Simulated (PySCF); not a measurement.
Molecule: n-propyl bromide (SMILES C(C)CBr).

Molfile (atoms numbered from 1):
```
C3H7Br
     RDKit          3D

 11 10  0  0  0  0  0  0  0  0999 V2000
   -1.3521   -0.0464   -0.0685 C   0  0  0  0  0  0  0  0  0  0  0  0
    0.0786   -0.5646   -0.1091 C   0  0  0  0  0  0  0  0  0  0  0  0
    1.0787    0.5322    0.1874 C   0  0  0  0  0  0  0  0  0  0  0  0
    2.9132   -0.1131    0.1432 Br  0  0  0  0  0  0  0  0  0  0  0  0
   -1.5155    0.7497   -0.8121 H   0  0  0  0  0  0  0  0  0  0  0  0
   -1.6049    0.3658    0.9213 H   0  0  0  0  0  0  0  0  0  0  0  0
   -2.0677   -0.8536   -0.2840 H   0  0  0  0  0  0  0  0  0  0  0  0
    0.3005   -0.9969   -1.0983 H   0  0  0  0  0  0  0  0  0  0  0  0
    0.2107   -1.3798    0.6207 H   0  0  0  0  0  0  0  0  0  0  0  0
    1.0267    1.3453   -0.5497 H   0  0  0  0  0  0  0  0  0  0  0  0
    0.9335    0.9603    1.1889 H   0  0  0  0  0  0  0  0  0  0  0  0
  1  2  1  0
  2  3  1  0
  3  4  1  0
  1  5  1  0
  1  6  1  0
  1  7  1  0
  2  8  1  0
  2  9  1  0
  3 10  1  0
  3 11  1  0
M  END
```

Geometry PBE0-D3(BJ)/def2-SVP throughout; GIAO in PySCF 2.14.0 with density-fitted response routines, gas phase, one conformer, non-relativistic; equivalent atoms averaged; basis pcSseg-2.

Task: How do the absolute shieldings σ depend on the functional? (ppm; last column core-seconds on shared hosts with different chips, so compare them loosely; the GGAs took longer than the global hybrids here, which isn't the general rule, and the cause wasn't traced)

Result: 
```tsv
functional	kind	C3	C2	C1	Br4	H10/H11	H8/H9	H5/H6/H7	core-s
HF	Hartree–Fock	150.4	161.2	175.9	2493.1	28.64	30.00	30.70	19
LDA	LDA	132.0	145.8	166.2	2213.0	27.46	28.92	29.83	34
PBE	GGA	131.9	144.1	163.7	2232.0	27.92	29.35	30.21	40
BLYP	GGA	126.1	137.9	158.6	2187.8	28.09	29.53	30.37	40
BP86	GGA	131.5	144.0	163.4	2229.7	27.98	29.41	30.27	40
OPBE	GGA	138.2	151.5	168.6	2287.4	27.97	29.39	30.26	40
KT2	GGA	136.6	146.8	166.8	2273.6	27.89	29.33	30.20	40
KT3	GGA	135.2	146.0	165.0	2267.4	28.09	29.52	30.37	40
B97-D	GGA	130.4	143.5	162.7	2222.0	28.10	29.55	30.39	40
B3LYP	global hybrid	131.9	144.0	163.2	2259.6	28.18	29.59	30.40	28
PBE0	global hybrid	138.6	151.0	168.7	2316.6	28.08	29.47	30.30	28
mPW1PW91	global hybrid	137.8	150.4	167.9	2311.8	28.12	29.52	30.35	29
WP04	global hybrid	122.7	137.3	155.0	2193.3	28.51	29.87	30.67	29
B97-2	global hybrid	137.4	150.0	167.6	2302.0	28.18	29.58	30.40	27
BHandHLYP	global hybrid	139.3	151.2	168.5	2353.2	28.31	29.70	30.47	28
CAM-B3LYP	range-separated hybrid	137.7	148.9	167.2	2290.0	28.22	29.56	30.35	39
wB97X-D	range-separated hybrid	140.5	151.6	168.9	2311.5	28.29	29.62	30.41	37
LC-wPBE	range-separated hybrid	147.3	158.0	173.5	2341.6	28.36	29.62	30.39	46
```

Task: Which nucleus moves most, in ppm?

Result: Br4 (bromine bonded to C): from 2187.8 ppm with BLYP to 2493.1 ppm with HF. The smallest spread is 0.86 ppm, at H5/H6/H7. Proton shifts span only some 12 ppm, so a few tenths of a ppm matter as much there as several ppm in carbon.

Relativistic effects, spin–orbit coupling among them, are left out; they matter for Br and for the light atoms bonded to it.

Hardware used for the timed runs behind this: one thread of Arm Neoverse V1 (where recorded). Some machines were shared with other jobs.
